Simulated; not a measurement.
Results of a calculation; reference values are marked as such.
Sc III, 19 electrons, occupied as [Ne] 3s1.5 3p6 3d1 4s0.5 (fractional occupations, a model configuration). Level of theory: scalar-relativistic Kohn-Sham, SCAN, spin-polarised, spherical densities, finite nucleus; open shells are filled with parallel spins first; meta-GGA in the generalised Kohn-Sham scheme; Fermi nuclear charge, rms radius 3.5459 fm (a radial shooting solver on a logarithmic mesh with Libxc functionals).

Local quantities along the radius. ELF = 1/(1 + alpha^2) is the electron localisation function; alpha = (tau - tau_W)/tau_unif compares the Pauli kinetic energy density with that of the uniform gas (summed over spins); s = |grad rho|/(2 (3 pi^2)^(1/3) rho^(4/3)) is the reduced gradient. tau is taken from the large components.

| r (bohr) | ELF | alpha | s |
|---|---|---|---|
| 0.002732 | 1.000 | 0.01395 | 0.4525 |
| 0.003557 | 1.000 | 0.01433 | 0.4404 |
| 0.004669 | 1.000 | 0.01503 | 0.4336 |
| 0.00608 | 1.000 | 0.01612 | 0.4320 |
| 0.007981 | 1.000 | 0.01784 | 0.4353 |
| 0.01039 | 1.000 | 0.02039 | 0.4439 |
| 0.01353 | 0.999 | 0.02436 | 0.4585 |
| 0.01776 | 0.999 | 0.03106 | 0.4814 |
| 0.02313 | 0.998 | 0.04235 | 0.5137 |
| 0.03036 | 0.996 | 0.06433 | 0.5607 |
| 0.03953 | 0.988 | 0.1088 | 0.6237 |
| 0.05189 | 0.956 | 0.2158 | 0.7075 |
| 0.06756 | 0.815 | 0.4763 | 0.7901 |
| 0.08868 | 0.457 | 1.091 | 0.7924 |
| 0.1155 | 0.264 | 1.668 | 0.5857 |
| 0.1516 | 0.387 | 1.258 | 0.3316 |
| 0.1974 | 0.689 | 0.6720 | 0.3148 |
| 0.2591 | 0.837 | 0.4413 | 0.4603 |
| 0.3373 | 0.817 | 0.4732 | 0.6956 |
| 0.4392 | 0.439 | 1.131 | 0.9686 |
| 0.5765 | 0.115 | 2.779 | 0.6503 |
| 0.7507 | 0.451 | 1.103 | 0.2307 |
| 0.9854 | 0.811 | 0.4822 | 0.4332 |
| 1.283 | 0.789 | 0.5169 | 0.7649 |
| 1.684 | 0.493 | 1.013 | 1.262 |
| 2.193 | 0.145 | 2.429 | 1.783 |
| 2.879 | 0.163 | 2.270 | 1.879 |
| 3.748 | 0.404 | 1.214 | 2.781 |
| 4.92 | 0.443 | 1.122 | 6.067 |
| 6.406 | 0.188 | 2.075 | 16.97 |
| 8.409 | 0.011 | 9.607 | 68.87 |

On this mesh the ELF has minima near r = 0.12, 0.58, 2.5 bohr, which separate the shells, and maxima near 0.29 (0.85), 1.1 (0.82), 4.3 (0.45).

Timing: the calculation behind this took 0.32 s of wall time on one thread (processor not recorded).
